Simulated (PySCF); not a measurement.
# CH4O2Zn

The system: CH4O2Zn, a small molecule; neutral, singlet. The structure, one conformer, was relaxed in the gas phase by PBE0-D3(BJ)/def2-SVP. No frequency run checks that it is a minimum.

SMILES: C[O][Zn][OH]

```csv
atom,x (Å),y (Å),z (Å)
O1,-0.396,-0.962,2.841
Zn2,-0.448,-0.486,1.140
O3,-0.767,-0.116,-0.558
C4,0.119,0.442,-1.468
H5,0.422,-0.739,3.297
H6,-0.374,0.527,-2.455
H7,0.452,1.466,-1.196
H8,1.037,-0.161,-1.628
```

Shieldings: GIAO PBE0/pcSseg-2. Shifts are against computed references at the same level: C TMS (σ 184.1 ppm), H TMS (σ 31.24 ppm). Core levels by delta-SCF with SCAN, pcX-2 on the ionised atom and pcseg-1 elsewhere, spin-free X2C; from the vacuum level, for chosen atoms.

Question: Give the NMR and core-level values of the distinct atoms.

Answer: 
```json
{"atoms": "O1", "bonded to": "1 Zn + 1 H", "σ (ppm)": "348.2", "δ (ppm)": "-", "core level (eV)": "1s 537.66"}
{"atoms": "Zn2", "bonded to": "2 O", "σ (ppm)": "1657.3", "δ (ppm)": "-", "core level (eV)": "-"}
{"atoms": "O3", "bonded to": "1 C + 1 Zn", "σ (ppm)": "335.9", "δ (ppm)": "-", "core level (eV)": "1s 537.22"}
{"atoms": "C4", "bonded to": "1 O + 3 H", "σ (ppm)": "124.5", "δ (ppm)": "59.6", "core level (eV)": "1s 292.04"}
{"atoms": "H5", "bonded to": "1 O", "σ (ppm)": "31.22", "δ (ppm)": "0.02", "core level (eV)": "-"}
{"atoms": "H6 H7 H8", "bonded to": "1 C", "σ (ppm)": "27.21", "δ (ppm)": "4.04", "core level (eV)": "-"}
```

Values are those of this one static structure, with the three H of a rotating XH3 group averaged; atoms that internal rotation interchanges would show their mean in an NMR spectrum.

Question: Which of O1, O3 holds its core electrons tightest, and by how much against the loosest?

Answer: O1 (bonded to 1 Zn + 1 H), by 0.43 eV over O3 (bonded to 1 C + 1 Zn).

Question: By CAM-B3LYP/def2-SVPD (TDDFT singlets, Tamm-Dancoff triplets, ionisation by delta-SCF), where does absorption start, and what does vertical ionisation take?

Answer: The first singlet with intensity lies at 5.77 eV (f 0.058); what lies below it is dark. The lowest singlet lies at 4.99 eV (f 0.000), the strongest of the first 6 at 6.99 eV (f 0.059), the lowest triplet at 4.69 eV; vertical ionisation takes 9.94 eV.

The 3 runs behind this took 110 s in all, one thread each of Arm Neoverse V2 on a shared host, launched as `OMP_NUM_THREADS=1 python cluster_run.py task.json out`.
